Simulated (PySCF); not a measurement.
## Orbital picture of AtCl

B3LYP at R = 2.417 Å; PySCF, scalar-relativistic core potentials, basis sets At def2-TZVPP with ECP60, Cl def2-TZVPP. State: ¹Σ⁺ (singlet), closed shell. Only the outer orbitals are listed, counted within each symmetry, core potentials removing the inner ones.

```
orbital  occ.  ε (eV)  on At (%)   main shells (%)
     7σ     2  -23.23         37  61 Cl s, 35 At s
     8σ     2  -20.45         64  62 At s, 35 Cl s
     9σ     2  -11.15         36  61 Cl p, 33 At p
     4π     2   -9.65         22  78 Cl p, 21 At p
     4π     2   -9.65         22  78 Cl p, 21 At p
     5π     2   -7.29         79  79 At p, 21 Cl p
     5π     2   -7.29         79  79 At p, 21 Cl p
    10σ     0   -3.79         69  64 At p, 30 Cl p
    11σ     0    3.31         95           94 At p
     6π     0    3.95        100           94 At p
```

Problem. Which are the highest filled and the lowest empty level, where do they sit, and how wide is the gap?

Solution. Highest filled 5π at -7.29 eV (in %: 79 At p, 21 Cl p); lowest empty 10σ at -3.79 eV (in %: 64 At p, 30 Cl p); the gap at B3LYP is 3.50 eV.

```
bond order (Mayer)                               : 1.04
⟨S²⟩                                             : 0.000
charge on At (Mulliken, basis-dependent)         : 0.23
charge on At (Löwdin, basis-dependent)           : 0.12
dipole moment (positive dipole means At(−)Cl(+)) : -1.82 D
polarisability along the bond                    : 63.6 bohr³
polarisability across the bond                   : 32.8 bohr³
```

These are scalar-relativistic numbers at best; spin–orbit coupling would shift them, the dissociation energy most.
